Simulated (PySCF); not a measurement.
SMILES [NH][SiH2]NC(C)(C)C, doublet (GFN2-xTB optimised geometry):

```
20

C     -2.247    -0.058    -1.771
C     -0.968    -0.478    -2.492
C     -1.298    -1.562    -3.530
C     -0.351     0.732    -3.214
N     -0.043    -1.040    -1.546
Si     0.426    -0.357     0.000
N      2.094    -0.357     0.000
H     -2.639    -0.893    -1.197
H     -2.053     0.766    -1.091
H     -2.997     0.258    -2.492
H     -2.020    -1.188    -4.251
H     -0.400    -1.864    -4.066
H     -1.716    -2.436    -3.036
H     -0.106     1.506    -2.491
H     -1.048     1.133    -3.945
H      0.564     0.439    -3.724
H      0.721    -1.500    -2.020
H      0.051     1.069     0.000
H     -0.436    -1.069     0.953
H      2.639    -0.788     0.729
```

Level of theory: unrestricted PBE0/def2-SVP in PySCF.

Q: What are the frontier orbital energies (α orbitals alone; a β orbital can be the lowest empty one) and the dipole moment?

A: HOMO-2 -8.60 eV, HOMO-1 -8.23 eV, HOMO -6.32 eV, LUMO 1.21 eV, LUMO+1 1.66 eV; dipole moment 0.77 D.

Meta-Löwdin charges at PBE0/def2-SVP: C1 -0.31, C2 0.17, C3 -0.30, C4 -0.31, N5 -0.57, Si6 0.81, N7 -0.52, H8 0.10, H9 0.10, H10 0.10, H11 0.10, H12 0.09, H13 0.10, H14 0.10, H15 0.09, H16 0.09, H17 0.20, H18 -0.11, H19 -0.14, H20 0.22.
